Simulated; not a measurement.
Stretching the Bi1–H2 bond in BiClH2 (SMILES [Cl][BiH2]) (multiplicity 1 held, fragments rigid). Energies count from the point at 1.802 Å.
Geometry at that point (charge 0, multiplicity 1):
```xyz
4

Bi    -0.26736    -0.21428     0.22757
H     -1.65690     0.35548    -0.76888
H     -0.10664    -1.65617    -0.84177
Cl     1.40906     1.12271    -1.01635
```

R- and RO- levels are restricted; in cc, def2 and unpolarised 6-31G sets they are followed outwards from rest. U- levels take the lowest unrestricted solution at each point, which mixes spins at long bonds. Levels need not reach the same state.

Correlated levels freeze the cores. Filled d and f shells under p-block atoms count as core.

Run with Gaussian orbitals. Values without a source in brackets are computed. In def2 rows elements past Kr take small-core potentials, without spin–orbit coupling.

Problem. One of these levels gives 294.1 kJ/mol for the energy at R = 5.767 Å. Name it.
(A) R-CCSD/def2-TZVPP
(B) R-HF/def2-TZVPP
(C) U-B3LYP/def2-TZVPP

Solution. A, R-CCSD/def2-TZVPP. The others give 598.6 (R-HF/def2-TZVPP), 258.8 (U-B3LYP/def2-TZVPP). At this distance the bond is broken and restricted CCSD ends too high, restricted HF far more so: this is a failure of these methods on a closed-shell reference, not the bond's true energy.

Doubts at one or more of the structures used: a restricted determinant that unrestricted orbitals would lower (R-HF/def2-TZVPP, R-CCSD/def2-TZVPP); a spin-contaminated determinant (U-B3LYP/def2-TZVPP); other coupled-cluster roots lie near (R-CCSD/def2-TZVPP); T1 above 0.05 (R-CCSD/def2-TZVPP).
